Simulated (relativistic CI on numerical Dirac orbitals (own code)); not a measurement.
Method of calculation: Dirac-Coulomb-Breit CI, orbitals from a KLI potential per configuration, QED by a radiative potential, unscaled Slater integrals (own radial code, finite nucleus).

The strongest absorption lines from the ground level of an ion, among the configurations computed and to levels below about 33600 eV (vacuum wavelength in Å, gf): 0.3726 (0.21), 0.4522 (0.12), 0.4622 (0.83), 0.4814 (0.42), 0.4917 (0.27), 0.6332 (2.2), 0.6494 (0.17), 0.7559 (0.25).

Q: Which ion is it?
A. Ac LXXX
B. Db XCVI
C. Db XCVIII
D. Bk LXXXVIII

A: B. Db XCVI has 10 electrons and the ground level 2s²2p⁶ ¹S0; the strongest line goes to 2s²2p⁵3d ¹P°1. The pattern of lines fixes the number of electrons, and along that sequence the line energies rise steadily with the charge (about as its square where n changes within one kind of shell, about linearly where n is kept but much faster in heavy ions where fine structure, which grows about as Z⁴, sets the gap, and irregularly where shells cross), which fixes Z. Configurations outside the model, such as inner-shell arrays, can give stronger lines. At this charge energies of transitions that change n are usually good to better than 1 %, and those within a shell (Δn = 0) to a few per cent.

LS names give the leading component of a level, which can be under half, so a name can repeat, a term be missing and a line seem to break the LS rules.

The run behind this took 0.79 s (wall time) on one thread (processor not recorded).
